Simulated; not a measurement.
Ideal-gas functions of `Cl[SiH2][SnH3]` at 500 K and 1 bar, from a frequency run at PBE0-D4/def2-TZVP.

Molar mass 187.29 g/mol, point group Cs (symmetry number 1), electronic degeneracy 1, moments of inertia 53.974, 457.196, 497.519 u Å². Harmonic wavenumbers (cm⁻¹, unscaled): 66, 95, 298, 311, 394, 503, 543, 661, 692, 726, 727, 809, 933, 1937, 1948, 1951, 2222, 2236.

Use S(trans) = R[1.5 ln M + 2.5 ln T − 1.1517]; rotational temperatures θ = 24.2544 K / I; S(rot) = R[ln(√π/σ · √(T³/θAθBθC)) + 1.5]; for each mode x = 1.438777 ν̃/T, S = R[x/(eˣ − 1) − ln(1 − e⁻ˣ)] and H = RT x/(eˣ − 1); 1 cm⁻¹ = 0.0119627 kJ/mol; R = 8.31446 J/(mol·K).

Q: By hand: the entropy, in J/(mol·K).

A: Translation 184.9. Rotation: θ = 0.4494, 0.0531, 0.0488 K, giving 122.8. Vibration, mode by mode: 22.14, 19.12, 9.84, 9.51, 7.70, 5.93, 5.40, 4.12, 3.84, 3.55, 3.54, 2.94, 2.22, 0.21, 0.20, 0.20, 0.10, 0.10, in all 100.7. Electronic 0.0. Sum 408.4 J/(mol·K).

Q: By hand: H − E and G − E in kJ/mol, counted from the electronic energy.

A: Zero-point energy ½ × 17052 × 0.0119627 = 102.0; thermal vibration 25.8; translation, rotation and pV give 4 RT = 16.6. H − E = 144.4 kJ/mol, and G − E = 144.4 − 500 × 408.4/1000 = -59.8 kJ/mol.

Vibration gives 25 % of the entropy, 41.3 J/(mol·K) of it from the modes under 150 cm⁻¹: soft modes count most, and the harmonic formula is weakest for them.

Wall times of runs on this molecule (8 atoms): PBE0-D4/def2-TZVP relaxation, 28 s; PBE0-D4/def2-TZVP vibrational analysis, 2.3 min. They ran on 2 threads of Arm Neoverse V1. The hosts were shared with other jobs. The program was a development build.
